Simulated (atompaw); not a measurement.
# I (Z = 53): PAW (atompaw) pseudisation with PBEsol, non-relativistic reference atom.

```json
{"Element": "I", "Generator": "atompaw 4.2.0.5", "Type": "PAW", "Functional": "PBEsol", "Relativity": "non-relativistic", "Frozen core": "[Kr]", "Valence charge": "17", "Reference configuration": "4d10 5s2 5p3 (charge +2)", "Partial waves": "5s (bound): rc 1.50 bohr; 5s channel at -1.65 Ry: rc 1.70 bohr; 5p (bound): rc 1.70 bohr; 5p channel at -1.45 Ry: rc 1.70 bohr; 4d (bound): rc 1.70 bohr; 4d channel at -3.75 Ry: rc 1.70 bohr", "Local potential": "bessel scheme, radius 1.25 bohr", "Core correction": "smooth core density matched at 0.95 bohr", "Augmentation charge": "sinc compensation charge, radius 1.55 bohr; PAW radius 1.70 bohr; waves and projectors: custom rrkj vanderbiltortho"}
```

All-electron outer shells of the reference configuration (PBEsol, non-relativistic, ld1.x):

| shell | level (eV) | outermost node (bohr) | outermost maximum (bohr) |
| --- | --- | --- | --- |
| 4p | -144.71 | 0.38 | 0.73 |
| 4d | -72.78 | 0.35 | 0.77 |
| 5s | -34.36 | 0.92 | 1.74 |
| 5p | -24.45 | 0.97 | 1.95 |

Task: Does the generator finish with these settings?

Result: No. atompaw 4.2.0.5 stopped with "atompaw: The overlap operator has at least one negative eigenvalue!": the overlap operator built from these waves and projectors is not positive definite.

The atompaw run behind this lasted 0.17 s of wall time on one thread (processor not recorded).
